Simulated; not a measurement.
A set of 12 reactions (ligand exchange), with CCSD(T)/CBS values in kJ/mol:

| reaction | ΔE |
| --- | --- |
| `C=C(C)B(C)F` + H–F → `CB(F)F` + `C=CC` | -137.5 |
| `N[C@@H](F)[Si@@H](O)F` + H–F → `O[SiH](F)F` + `NCF` | -180.8 |
| `B[SiH2][B](O)[AlH2]` + `C=C(N)[SiH3]` → `C=C([SiH3])[NH][AlH2]` + `B[SiH2]BO` | -146.3 |
| `[AlH2][O][GaH2]` + `F[SiH2]N[SiH3]` → `F[SiH2][N]([SiH3])[GaH2]` + `[OH][AlH2]` | 14.5 |
| `O[SiH2]B(F)F` + CH₃OH → `COB(F)F` + `O[SiH3]` | -158.6 |
| `[SiH3][SiH2][SiH2][GeH2][SiH2][SiH3]` + `O[SiH2][AlH2]` → `[AlH2][SiH2]O[SiH3]` + `[SiH3][SiH2][GeH2][SiH2][SiH3]` | -91.8 |
| `O[CH2][GeH2][SiH3]` + `C[S][Sn][OH]` → `C[S][Sn][O][SiH3]` + `O[CH2][GeH3]` | -91.7 |
| `[OH][Al]([OH])[SiH3]` + `F[SiH2]N[SiH3]` → `F[SiH2]N([SiH3])[SiH3]` + `[OH][AlH][OH]` | -45.5 |
| `O[SiH2][CH2][ZnH]` + `BNC` → `B[N](C)[ZnH]` + `C[SiH2]O` | -11.5 |
| `O/[C]([AlH2])=C\Cl` + `BBO` → `BB[O][AlH2]` + `O/C=C\Cl` | -123.9 |
| `C[BH][GeH2][F]` + `BO` → `B[O][GeH2][F]` + `BC` | -41.1 |
| `F[SiH2][SeH]` + `N[SiH](O)F` → `O[SiH](F)N[SiH2]F` + H₂Se | -8.6 |

Computed with an electronic-structure code on PBE0-D4/def2-TZVP structures; ΔE is electronic, products minus reactants. CCSD(T)/CBS is the MP2 limit (def2-TZVPP, def2-QZVPP) plus CCSD(T) − MP2 in def2-TZVPP, frozen cores. This one scheme is used for every species. Double bonds are as drawn, so ΔE can hold a change between cis and trans. DFT in def2-TZVPP. B3LYP here is the variant with VWN-RPA as its local correlation; programs differ in this. Elements past krypton have def2 core potentials. For Ga, Ge, Se, Sn outer-core shells are correlated without core-valence functions, which leaves a few kJ/mol of doubt a bond. Scalar relativity is left out up to krypton. One conformer a species, not always the lowest.

Problem. Give the mean, mean absolute and largest difference (level minus CCSD(T)/CBS, kJ/mol) for: PBE-D4, r2SCAN-D4, PBE0-D4, B3LYP-D4, ωB97M-V, B2PLYP, PBE, r2SCAN, PBE0, B3LYP, HF/def2-TZVPP, SCS-MP2/def2-TZVPP, CCSD/def2-TZVPP, HF/def2-QZVPP. (An estimate is asked.)

Solution. The calculation gave: 
```
             level   mean  mean absolute  largest
            PBE-D4   14.8           14.8     36.3
         r2SCAN-D4    3.2            5.3     20.2
           PBE0-D4    9.4            9.7     23.2
          B3LYP-D4    0.0            2.4     -7.6
           ωB97M-V   -0.5            2.8     -7.6
            B2PLYP   -3.5            6.3    -13.4
               PBE   14.4           15.5     37.2
            r2SCAN    3.0            5.9     20.4
              PBE0    8.9           10.3     23.9
             B3LYP   -0.7            7.1    -19.0
     HF/def2-TZVPP  -17.7           22.0    -38.3
SCS-MP2/def2-TZVPP   -7.9            9.1    -17.9
   CCSD/def2-TZVPP   -4.0            5.3     -8.3
     HF/def2-QZVPP  -19.1           23.5    -41.1
```

The largest T1 diagnostic in the set is 0.020, for `B[SiH2][B](O)[AlH2]` (customary mark 0.02).

CCSD(T)/CBS is a level of theory with its own doubt, and the functionals carry their triple-zeta basis error, so these figures describe this set and don't rank the functionals.

Wall times of runs on species here (2 to 20 atoms): PBE-D4/def2-TZVPP single point (46 runs), 0.2 to 9.6 s each on 2 to 4 threads, plus one NVIDIA H100 GPU for 5 of the runs; B3LYP-D4/def2-TZVPP single point (46 runs), 0.25 to 23 s each on 2 to 4 threads, plus one NVIDIA H100 GPU for 5 of the runs; B97M-V/def2-TZVPP single point (36 runs), 0.45 to 19 s each on 2 to 4 threads, plus one NVIDIA H100 GPU for 4 of the runs; CCSD(T)/def2-QZVPP single point (10 runs), 0.75 to 87 s each on 2 to 4 threads, plus one NVIDIA H100 GPU for 4 of the runs; PBE0-D4/def2-TZVP relaxation (46 runs), 0.76 s to 2.9 min each on 2 to 4 threads, plus one NVIDIA H100 GPU for 6 of the runs; PBE0-D4/def2-TZVP vibrational analysis (32 runs), 1.2 s to 4.3 min each on 2 to 4 threads, plus one NVIDIA H100 GPU for one of the runs. They ran on various AMD EPYC, Arm Neoverse and Intel Xeon processors (where recorded). Some hosts and some GPUs were shared with other jobs. The program was a development build.
